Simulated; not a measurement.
Results of a calculation; reference values are marked as such.
All-electron atom: Cl III in [Ne] 3s2 3p3. Code: a radial shooting solver on a logarithmic mesh with Libxc functionals. Model: scalar-relativistic Kohn-Sham, AM05, spin-unpolarised, spherical densities, point nucleus.

Local quantities along the radius. ELF = 1/(1 + alpha^2) is the electron localisation function; alpha = (tau - tau_W)/tau_unif compares the Pauli kinetic energy density with that of the uniform gas. tau is taken from the large components.

```
   r/bohr * ELF (the largest magnitude, 1, reaches the edge; | marks zero)
 0.004387 |                                                      *
 0.005713 |                                                      *
 0.007439 |                                                      *
 0.009687 |                                                      *
  0.01261 |                                                      *
  0.01642 |                                                      *
  0.02139 |                                                      *
  0.02785 |                                                      *
  0.03626 |                                                      *
  0.04722 |                                                      *
  0.06148 |                                                     *
  0.08006 |                                                *
   0.1042 |                               *
   0.1357 |              *
   0.1768 |              *
   0.2302 |                              *
   0.2997 |                                           *
   0.3902 |                                              *
   0.5081 |                                          *
   0.6617 |               *
   0.8616 |     *
    1.122 |                             *
    1.461 |                                              *
    1.902 |                                            *
    2.477 |                             *
    3.225 |      *
      4.2 *
    5.468 *
```

On this mesh the ELF has minima near r = 0.16, 0.86 bohr, which separate the shells, and maxima near 0.39 (0.86), 1.5 (0.85).

Self-consistent cycle (total energy in hartree, residual of the potential): 1: -457.818362, 4e+00; 2: -458.470820, 2e+00; 3: -458.807723, 1e-01; 4: -458.808487, 5e-02; 5: -458.808669, 5e-03; 6: -458.808673, 5e-04; 7: -458.808673, 2e-04; 8: -458.808673, 3e-06; 9: -458.808673, 2e-06; 10: -458.808673, 8e-07; 11: -458.808673, 2e-08; 12: -458.808673, 4e-09; 13: -458.808673, 2e-09.

Cost: the run behind this took 0.08 s on one thread of Arm Neoverse V2. The host was shared with other jobs.
